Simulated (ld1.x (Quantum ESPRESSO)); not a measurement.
**Building the TM potential for lithium (Li) (LDA (PZ), scalar-relativistic).**

Input for ld1.x (Quantum ESPRESSO) 7.5:

```
&input
   title='Li', zed=3., rel=1, dft='PZ', iswitch=3,
   config='[He] 2s1 2p0',
   nld=2, rlderiv=4.55, eminld=-6.0, emaxld=5.0, deld=0.02
 /
 &inputp
   pseudotype=2, tm=.true., lloc=1,
   nlcc=.false.,
   file_pseudopw='Li.UPF', file_wfcaegen='ae.wfc', file_wfcncgen='nc.wfc', file_beta='beta', file_chi='chi'
 /
2
1S  1  0   2.00   0.00  0.60  0.60  0.0
2P  2  1   0.00   0.00  4.20  4.20  0.0
 &test
   configts(1)='1s2 2s1 2p0'
 /
```

Command:

```bash
ld1.x < Li.in > Li.out
```

The program printed (shortened: banner, matrices, multipoles, cross overlaps and the repeated all-electron block are left out):

```
Program LD1 v.7.5
     --------------------------- All-electron run ----------------------------

     Li
     scalar relativistic calculation

     atomic number is  3.00
     dft =PZ   lsd =0 sic =0 latt =0  beta=0.20 tr2=1.0E-14
     Exchange-correlation= PZ
                           (   1   1   0   0   0   0   0)
     mesh =1017 r(mesh) =  99.62247 a.u. xmin = -7.00 dx = 0.01250
     1 Ry =  13.60569312 eV, c = 137.03599908

     n l     nl                  e(Ry)          e(Ha)          e(eV)
     1 0     1S 1( 2.00)        -3.7559        -1.8779       -51.1013
     2 0     2S 1( 1.00)        -0.2114        -0.1057        -2.8768
     2 1     2P 1( 0.00)        -0.0829        -0.0415        -1.1282

     final scf error:  4.7E-15 reached in  14 iterations

     Etot =     -14.669720 Ry,      -7.334860 Ha,    -199.591708 eV

     Ekin =      14.477654 Ry,       7.238827 Ha,     196.978513 eV
     Encl =     -33.827029 Ry,     -16.913514 Ha,    -460.240172 eV
     Eh   =       7.982512 Ry,       3.991256 Ha,     108.607605 eV
     Exc  =      -3.302857 Ry,      -1.651428 Ha,     -44.937653 eV

     normalization and overlap integrals

     s(1S/1S) =  1.000000  <r> =   0.5887  <r2> =    0.4765  r(max) =   0.3638
     s(2S/2S) =  1.000000  <r> =   3.9312  <r2> =   18.4427  r(max) =   3.1233
     s(2P/2P) =  1.000000  <r> =   5.0086  <r2> =   30.9523  r(max) =   3.9114

     ------------------------ End of All-electron run ------------------------

     --------------------- Generating NC pseudopotential ---------------------

      Generating local pot.: lloc=1, matching radius rcloc =   4.2000

      Wfc   1S  rcut= 0.607  Using Troullier-Martins method

       Warning: n=1, l=0 expected 0 nodes, found 1
       Setting wfc to zero for this iteration
       (This warning will only be printed once per wavefunction)

     ------------------- End of pseudopotential generation -------------------

     Computing logarithmic derivative in   4.57294
     Computing logarithmic derivative in   4.57294
     Computing the partial wave expansion
     R is outside the sphere for l=    0 j= 0.00
       no projector for channel:   1

     ---------------------- Testing the pseudopotential ----------------------

     Li
     scalar relativistic calculation

     atomic number is  3.00   valence charge is  3.00
     dft =PZ   lsd =0 sic =0 latt =0  beta=0.20 tr2=1.0E-14
     mesh =1017 r(mesh) =  99.62247 xmin = -7.00 dx = 0.01250

     n l     nl             e AE (Ry)        e PS (Ry)    De AE-PS (Ry)
     1 0     1S   1( 2.00)       -3.75588       -3.75595        0.00007
     2 0     2S   1( 1.00)       -0.21144       -0.22721        0.01577  !
     2 1     2P   1( 0.00)       -0.08292       -0.08292        0.00000

     eps = 4.7E-15  iter = 13

     Etot =     -14.669720 Ry,      -7.334860 Ha,    -199.591708 eV
     Etotps =   -14.694162 Ry,      -7.347081 Ha,    -199.924259 eV

     Ekin =      13.493567 Ry,       6.746784 Ha,     183.589332 eV
     Encl =     -15.219523 Ry,      -7.609762 Ha,    -207.072166 eV
     Ehrt =       7.982916 Ry,       3.991458 Ha,     108.613103 eV
     Ecxc =      -3.278818 Ry,      -1.639409 Ha,     -44.610590 eV
     Epseu=     -17.672304 Ry,      -8.836152 Ha,    -240.443939 eV

     ---------------------- End of pseudopotential test ----------------------
```

Generation and configuration tests took about 0.69 s on one core of a shared server CPU.

Transferability test of the new file with ld1.x, input:

```
&input
   title='Li', zed=3., rel=1, dft='PZ', iswitch=2,
   config='[He] 2s1 2p0'
 /
 &test
   file_pseudo='Li.UPF', nconf=7,
   configts(1)='1s2 2s1 2p0',
   configts(2)='1s2 2s0 2p0',
   configts(3)='1s2 2s0.5 2p0',
   configts(4)='1s2 2s0 2p1',
   configts(5)='1s1 2s1 2p0',
   configts(6)='1s2 2s1 2p0', lsdts(6)=1,
   configts(7)='1s2 2s0.5 2p0', lsdts(7)=1
 /
```

```bash
ld1.x < Li.test.in > Li.test.out
```

Pseudopotential blocks of its output, shortened (energy terms left out; the distinct warnings before each block abridged to one line each):

```
     Warning: n=1, l=0 expected 0 nodes, found 1
     ---------------------- Testing the pseudopotential ----------------------

     n l     nl             e AE (Ry)        e PS (Ry)    De AE-PS (Ry)
     1 0     1S   1( 2.00)       -3.75588       -3.75595        0.00007
     2 0     2S   1( 1.00)       -0.21144       -0.22721        0.01577  !
     2 1     2P   1( 0.00)       -0.08292       -0.08292       -0.00000

     eps = 5.9E-15  iter = 16

     Etot =     -14.669720 Ry,      -7.334860 Ha,    -199.591708 eV
     Etotps =   -14.694162 Ry,      -7.347081 Ha,    -199.924261 eV

     ---------------------- End of pseudopotential test ----------------------

          ---------------------- Testing the pseudopotential ----------------------

     n l     nl             e AE (Ry)        e PS (Ry)    De AE-PS (Ry)
     1 0     1S   1( 2.00)       -4.37964       -4.40155        0.02191  !
     2 0     2S   1( 0.00)       -0.47992       -0.51040        0.03048  !
     2 1     2P   1( 0.00)       -0.33591       -0.33621        0.00030

     eps = 1.4E-15  iter =  5

     Etot =     -14.284634 Ry,      -7.142317 Ha,    -194.352341 eV
     Etotps =   -14.285353 Ry,      -7.142677 Ha,    -194.362129 eV
     dEtot_ae =       0.385086 Ry
     dEtot_ps =       0.408809 Ry,   Delta E=      -0.023723 Ry

     ---------------------- End of pseudopotential test ----------------------

          ---------------------- Testing the pseudopotential ----------------------

     n l     nl             e AE (Ry)        e PS (Ry)    De AE-PS (Ry)
     1 0     1S   1( 2.00)       -4.04129       -4.05364        0.01236  !
     2 0     2S   1( 0.50)       -0.39112       -0.41524        0.02412  !
     2 1     2P   1( 0.00)       -0.24726       -0.25019        0.00293

     eps = 3.7E-16  iter =  9

     Etot =     -14.519452 Ry,      -7.259726 Ha,    -197.547213 eV
     Etotps =   -14.533912 Ry,      -7.266956 Ha,    -197.743945 eV
     dEtot_ae =       0.150268 Ry
     dEtot_ps =       0.160250 Ry,   Delta E=      -0.009983 Ry

     ---------------------- End of pseudopotential test ----------------------

          ---------------------- Testing the pseudopotential ----------------------

     n l     nl             e AE (Ry)        e PS (Ry)    De AE-PS (Ry)
     1 0     1S   1( 2.00)       -3.86187       -3.88887        0.02700  !
     2 0     2S   1( 0.00)       -0.24578       -0.27034        0.02456  !
     2 1     2P   1( 1.00)       -0.11633       -0.12303        0.00670  !

     eps = 5.5E-16  iter =  9

     Etot =     -14.540819 Ry,      -7.270410 Ha,    -197.837924 eV
     Etotps =   -14.548476 Ry,      -7.274238 Ha,    -197.942098 eV
     dEtot_ae =       0.128901 Ry
     dEtot_ps =       0.145686 Ry,   Delta E=      -0.016786 Ry

     ---------------------- End of pseudopotential test ----------------------

          ---------------------- Testing the pseudopotential ----------------------

     n l     nl             e AE (Ry)        e PS (Ry)    De AE-PS (Ry)
     1 0     1S   1( 1.00)       -6.22139       -6.26861        0.04722  !
     2 0     2S   1( 1.00)       -0.90433       -0.93111        0.02678  !
     2 1     2P   1( 0.00)       -0.74658       -0.70424       -0.04235  !

     eps = 5.3E-16  iter = 12

     Etot =      -9.717575 Ry,      -4.858788 Ha,    -132.214345 eV
     Etotps =    -9.716498 Ry,      -4.858249 Ha,    -132.199695 eV
     dEtot_ae =       4.952145 Ry
     dEtot_ps =       4.977664 Ry,   Delta E=      -0.025519 Ry

     ---------------------- End of pseudopotential test ----------------------

          BEWARE! Errors in PS-KS equations
     ---------------------- Testing the pseudopotential ----------------------

     n l     nl             e AE (Ry)        e PS (Ry)    De AE-PS (Ry)
     1 0     1S   1( 1.00)       -3.74870       -3.74777       -0.00093
     2 0     2S   1( 1.00)       -0.23267       -0.24995        0.01728  !
     2 1     2P   1( 0.00)       -0.09843       -0.09878        0.00036
     1 0     1S   2( 1.00)       -3.73375       -3.73344       -0.00032
     2 0     2S   2( 0.00)       -0.13828       -0.15010        0.01182  !
     2 1     2P   2( 0.00)       -0.02980       -0.02961       -0.00018

     eps = 1.8E-16  iter = 14

     Etot =     -14.686855 Ry,      -7.343427 Ha,    -199.824837 eV
     Etotps =   -14.712489 Ry,      -7.356244 Ha,    -200.173610 eV
     dEtot_ae =      -0.017135 Ry
     dEtot_ps =      -0.018327 Ry,   Delta E=       0.001192 Ry

     ---------------------- End of pseudopotential test ----------------------

          BEWARE! Errors in PS-KS equations
     ---------------------- Testing the pseudopotential ----------------------

     n l     nl             e AE (Ry)        e PS (Ry)    De AE-PS (Ry)
     1 0     1S   1( 1.00)       -4.04109       -4.05297        0.01188  !
     2 0     2S   1( 0.50)       -0.41042       -0.43588        0.02546  !
     2 1     2P   1( 0.00)       -0.26344       -0.26701        0.00357
     1 0     1S   2( 1.00)       -4.03167       -4.04415        0.01248  !
     2 0     2S   2( 0.00)       -0.33796       -0.35943        0.02146  !
     2 1     2P   2( 0.00)       -0.20150       -0.20310        0.00160

     eps = 8.2E-15  iter =  9

     Etot =     -14.526142 Ry,      -7.263071 Ha,    -197.638236 eV
     Etotps =   -14.541057 Ry,      -7.270529 Ha,    -197.841162 eV
     dEtot_ae =       0.143578 Ry
     dEtot_ps =       0.153105 Ry,   Delta E=      -0.009527 Ry

     ---------------------- End of pseudopotential test ----------------------
```
